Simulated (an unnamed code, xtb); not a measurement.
One start, two levels: Al(Me)F, ligands placed rigidly round Al1: bent 120, second arrangement.

```xyz
6

Al    -0.3288     0.2112    -1.3777
C      0.0767    -0.4159     0.5051
H      0.7571     0.2487     1.0431
H      0.5091    -1.4208     0.5447
H     -0.8664    -0.4405     1.0620
F     -0.1477     1.8173    -1.7773
```
Charge 0, spin multiplicity 2.

With GFN2-xTB as run in xtb 6.7.1 the first stationary point (minimum) lies 0.010 eV below the start; the intended bonds are there, in a shape that is bent, 126°; point group Cs.

What does CAM-B3LYP/def2-TZVP, unrestricted in the unnamed code give from the same start?

The same connectivity: the first stationary point (minimum) lies 0.043 eV below the start; the intended bonds are there, in a shape that is bent, 116°; point group Cs.
Distances (Å): Al1–C2 1.962, Al1–F6 1.660, C2–H3 1.093, C2–H4 1.089, C2–H5 1.092; angles (°): C2–Al1–F6 116.0, Al1–C2–H3 109.0, Al1–C2–H4 113.0, Al1–C2–H5 109.0, H3–C2–H4 108.9, H3–C2–H5 107.9, H4–C2–H5 108.9. GFN2-xTB: This xTB method has no spin polarisation; the multiplicity only sets the occupations.
CAM-B3LYP: <S²> = 0.75. Bonds are judged by distance (1.2 times the sum of covalent radii, 1.32 for bridging hydrogen, 1.5 where pieces are held stiffly; atoms across a flat four-ring of two O, N, S or halogen bridges, and doubly bridged s-block atoms, are not joined).
